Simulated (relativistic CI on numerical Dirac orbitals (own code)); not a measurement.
## Level scheme of Es VI

Calculated at this level of theory: Dirac-Coulomb-Breit CI, orbitals from a KLI potential per configuration, QED by a radiative potential, valence Slater integrals scaled by 0.75 (own radial code, finite nucleus).

Configuration list (outside the closed core [Rn]): 5f8.

The lowest level is 5f8 7F_6, with 60 % of that term; Hund's rules for 5f8 give 7F with J = 6, in agreement.

| No. | Configuration | Term | J | E (cm⁻¹) | % | Next component (%) | Lifetime (s) |
| --- | --- | --- | --- | --- | --- | --- | --- |
| 1 | 5f8 | 7F | 6 | 0.0 | 60 | 28 5G |  |
| 2 | 5f8 | 5D | 4 | 4351.2 | 32 | 31 7F | 9.85e+04 |
| 3 | 5f8 | 7F | 5 | 7505.6 | 73 | 16 5G | 5.68e-02 |
| 4 | 5f8 | 7F | 2 | 9777.6 | 42 | 26 5D |  |
| 5 | 5f8 | 7F | 3 | 10443.9 | 59 | 22 5D | 6.76e-02 |
| 6 | 5f8 | 7F | 0 | 13140.4 | 56 | 29 5D |  |
| 7 | 5f8 | 7F | 1 | 13254.7 | 62 | 28 5D | 2.01e-01 |
| 8 | 5f8 | 7F | 6 | 15837.3 | 19 | 17 3H | 1.48e-02 |
| 9 | 5f8 | 7F | 4 | 19253.5 | 46 | 13 3F | 1.27e-02 |
| 10 | 5f8 | 5L | 10 | 21741.3 | 56 | 31 3M |  |
| 11 | 5f8 | 5D | 4 | 22112.9 | 42 | 15 5G | 1.01e-02 |
| 12 | 5f8 | 5H | 7 | 22551.4 | 23 | 20 3I | 5.59e-02 |
| 13 | 5f8 | 5H | 5 | 23993.1 | 29 | 16 5G | 1.51e-02 |
| 14 | 5f8 | 7F | 2 | 24937.5 | 41 | 28 3P | 7.42e-03 |
| 15 | 5f8 | 5L | 8 | 25057.5 | 30 | 25 3K | 3.01e+00 |
| 16 | 5f8 | 5G | 3 | 25476.3 | 35 | 20 5H | 1.98e-02 |
| 17 | 5f8 | 5L | 9 | 25922.1 | 51 | 21 5K | 5.85e-01 |
| 18 | 5f8 | 5L | 6 | 26877.0 | 25 | 19 3K | 1.81e-02 |
| 19 | 5f8 | 5G | 2 | 27795.9 | 58 | 27 3F | 2.84e-02 |
| 20 | 5f8 | 5G | 5 | 28458.5 | 25 | 21 5F | 1.12e-02 |
| 21 | 5f8 | 3H | 6 | 29671.9 | 27 | 17 5I | 1.33e-02 |
| 22 | 5f8 | 5I | 7 | 30454.7 | 26 | 18 3K | 9.59e-02 |
| 23 | 5f8 | 1S | 0 | 30498.2 | 36 | 35 3P | 6.29e-03 |
| 24 | 5f8 | 5F | 4 | 31502.9 | 33 | 20 5G | 4.89e-02 |
| 25 | 5f8 | 3G | 5 | 31574.4 | 24 | 24 3H | 1.11e-02 |
| 26 | 5f8 | 5D | 3 | 31887.3 | 33 | 24 5F | 1.88e-02 |
| 27 | 5f8 | 5H | 7 | 32765.3 | 35 | 23 5L | 3.00e-02 |
| 28 | 5f8 | 5P | 2 | 33682.8 | 29 | 27 5D | 4.27e-02 |
| 29 | 5f8 | 3H | 4 | 34314.4 | 32 | 22 5I | 3.39e-02 |
| 30 | 5f8 | 5L | 8 | 34436.1 | 42 | 36 5I | 4.71e-02 |
| 31 | 5f8 | 5G | 6 | 35153.2 | 42 | 28 5H | 6.89e-02 |
| 32 | 5f8 | 5F | 1 | 35372.8 | 46 | 29 3D | 7.75e-03 |
| 33 | 5f8 | 5F | 2 | 35810.1 | 30 | 25 3P | 1.84e-02 |
| 34 | 5f8 | 3O | 10 | 36017.8 | 31 | 28 5L | 1.95e-02 |
| 35 | 5f8 | 5K | 8 | 36118.1 | 43 | 27 3K | 6.85e-02 |
| 36 | 5f8 | 5G | 4 | 36142.8 | 30 | 16 5H | 1.15e-02 |
| 37 | 5f8 | 5L | 9 | 36292.4 | 32 | 31 5K | 2.55e-02 |
| 38 | 5f8 | 5K | 5 | 37173.7 | 22 | 20 3I | 2.16e-02 |
| 39 | 5f8 | 5H | 6 | 37386.3 | 44 | 17 3I | 1.75e-02 |
| 40 | 5f8 | 5D | 3 | 37430.9 | 31 | 20 7F | 5.30e-03 |
| 41 | 5f8 | 5G | 5 | 37793.9 | 26 | 26 5I | 1.15e-02 |
| 42 | 5f8 | 5D | 3 | 38252.8 | 35 | 17 3F | 8.10e-03 |
| 43 | 5f8 | 5H | 3 | 38574.8 | 37 | 29 5G | 1.11e-02 |
| 44 | 5f8 | 5D | 4 | 39704.1 | 23 | 20 5G | 8.13e-03 |
| 45 | 5f8 | 5K | 6 | 40407.0 | 26 | 19 5L | 1.25e-02 |

Energies count from the lowest computed level; lifetimes are radiative, by E1, M1, E2, M2 decay to levels of this space only; some are left blank where a channel outside the calculation adds to the decay or the decay crosses a small, uncertain gap.

The mean weight of the leading LS term, summed over parents, in these 45 levels is 37 %, and that of the leading jj configuration (from the same eigenvectors) 58 %, so jj coupling describes them better and the LS labels are nominal.

One configuration and one scale for all Slater integrals: terms of lower spin can come out thousands of cm⁻¹ low, and their order can be wrong.

LS names give the leading component of a level, which can be under half, so a name can repeat, a term be missing and a line seem to break the LS rules.

The calculation behind this took 0.41 s of wall time on one thread (processor not recorded).
